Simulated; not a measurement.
A set of 12 reactions (substitution), with CCSD(T)/CBS values in kJ/mol:

| reaction | ΔE |
| --- | --- |
| `C#CSCC` + `C#CNCN` → `C#CN(C)CN` + `C#CSC` | 22.9 |
| `CN/C=C/C(=O)C(C)C` + `[OH][Ge][F]` → `CC(C)[O][Ge][F]` + `CN/C=C/C=O` | 51.6 |
| `C[Si]C(C)C` + `[OH][Mg][Cl]` → `CC(C)[O][Mg][Cl]` + `C[SiH]` | 56.4 |
| `[CH3][Sn]([NH2])([OH])[F]` + `[OH][Mg][OH]` → `C[O][Mg][OH]` + `[NH2][SnH]([OH])[F]` | 105.2 |
| `CCC(C)(C)C(C)=O` + `N=[C](O)[GeH3]` → `CO[C](=N)[GeH3]` + `CCC(C)C(C)=O` | 45.8 |
| `[OH][SnH]([Cl])[CH2]F` + `[CH3][AlH][SH]` → `[CH3][AlH][S]CF` + `[OH][SnH2][Cl]` | 23.2 |
| `CCN([SiH3])c1ccccc1` + `C[NH][GeH3]` → `C[N]([GeH3])c1ccccc1` + `CCN[SiH3]` | -8.7 |
| `N/C=C\OC=O` + H–F → `N/C=C\F` + `O=CO` | 15.8 |
| `FCC(F)(F)C(F)(F)C(F)(F)F` + `OCC(F)(F)F` → `FCC(F)(F)OCC(F)(F)F` + `FC(F)C(F)(F)F` | -28.8 |
| `O=C(O)CCO` + CH₃SH → `CSC(=O)O` + `CCO` | 2.3 |
| `FCC(F)(F)C(F)(F)C(F)(F)F` + H–F → `FCC(F)(F)C(F)(F)F` + `FC(F)F` | -15.8 |
| `CC(C)[SiH2]O` + `NC[SiH3]` → `CNC[SiH3]` + `CC[SiH2]O` | 22.9 |

Gas-phase electronic energies from the program, PBE0-D4/def2-TZVP geometries. CCSD(T)/CBS adds triple-zeta CCSD(T) − MP2 to the extrapolated MP2 energy (def2 sets, frozen cores). This one scheme is used for every species. Double bonds are as drawn, so ΔE can hold a change between cis and trans. Functionals use def2-TZVPP. B3LYP here is the variant with VWN-RPA as its local correlation; programs differ in this. def2 core potentials past Kr. For Ge, Mg, Sn outer-core shells are correlated without core-valence functions, which leaves a few kJ/mol of doubt a bond. Scalar relativity is left out up to krypton. One conformer a species, not always the lowest.

(1) Give the mean, mean absolute and largest difference (level minus CCSD(T)/CBS, kJ/mol) for: B3LYP-D4, ωB97X-V, ωB97M-V, PBE, r2SCAN, PBE0, B3LYP, HF/def2-TZVPP, MP2/def2-TZVPP, CCSD/def2-TZVPP, HF/def2-QZVPP, MP2/def2-QZVPP, SCS-MP2/def2-QZVPP, MP2/CBS(def2). (An estimate is asked.)

The largest T1 diagnostic in the set is 0.016, for `O=CO` (customary mark 0.02).

CCSD(T)/CBS is a level of theory with its own doubt, and the functionals carry their triple-zeta basis error, so these figures describe this set and don't rank the functionals.

Answers

(1) The program gave:
| level | mean | mean absolute | largest |
| --- | --- | --- | --- |
| B3LYP-D4 | -6.7 | 6.8 | -12.7 |
| ωB97X-V | -5.2 | 5.3 | -12.9 |
| ωB97M-V | -3.0 | 3.2 | -10.9 |
| PBE | -8.0 | 8.1 | -18.1 |
| r2SCAN | -6.0 | 6.0 | -13.7 |
| PBE0 | -6.7 | 6.9 | -17.3 |
| B3LYP | -11.2 | 11.2 | -23.4 |
| HF/def2-TZVPP | -15.1 | 17.2 | -35.4 |
| MP2/def2-TZVPP | 1.7 | 3.4 | 9.5 |
| CCSD/def2-TZVPP | -2.9 | 4.0 | -8.7 |
| HF/def2-QZVPP | -15.4 | 17.4 | -35.6 |
| MP2/def2-QZVPP | 2.5 | 3.7 | 11.0 |
| SCS-MP2/def2-QZVPP | -1.7 | 1.7 | -5.9 |
| MP2/CBS(def2) | 3.4 | 4.4 | 12.3 |

Wall-clock times of runs on species here (2 to 23 atoms): PBE0-D4/def2-TZVPP single point (46 runs), 0.15 to 10 s each on 2 to 4 threads, plus one NVIDIA H100 GPU for 9 of the runs; B97M-V/def2-TZVPP single point (40 runs), 0.45 to 21 s each on 2 to 4 threads, plus one NVIDIA H100 GPU for 8 of the runs; PBE0-D4/def2-TZVP relaxation (46 runs), 0.76 s to 1.7 min each on 2 to 4 threads, plus one NVIDIA H100 GPU for 9 of the runs; PBE0-D4/def2-TZVP vibrational analysis (35 runs), 1.2 s to 5 min each on 2 to 4 threads, plus one NVIDIA H100 GPU for 3 of the runs. They ran on various AMD EPYC, Arm Neoverse and Intel Xeon processors (where recorded). Some hosts and some GPUs were shared, so the times are rough. The program was a development build.
